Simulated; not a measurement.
The mean radii <r> (bohr) of the occupied orbitals of an atom or ion are listed with their occupations. Calculated with a radial shooting solver on a logarithmic mesh with Libxc functionals: non-relativistic Kohn-Sham, TPSS, spin-polarised, spherical densities, point nucleus; meta-GGA in the generalised Kohn-Sham scheme.

orbital  occ.      <r>
1s          2  0.01496
2s          2  0.06236
2p          6  0.05254
3s          2   0.1538
3p          6   0.1455
3d         10   0.1255
4s          2   0.3186
4p          6   0.3159
4d         10   0.3072
4f         14   0.2849
5s          2   0.5778

Name the element and its charge. Open shells, if any, are filled with parallel spins first.

Answer. Z = 101, mendelevium, charge +39: Md39+ in [Kr] 4d10 4f14 5s2. The 1s radius gives Z: for a bare nucleus <r> = 1.5/Z, 0.01485 bohr for Z = 101, and screening makes it slightly larger (0.01496 here). The occupations add up to 62, and the charge is Z minus that.

The calculation behind this needed 0.19 s of wall time on one thread (processor not recorded).
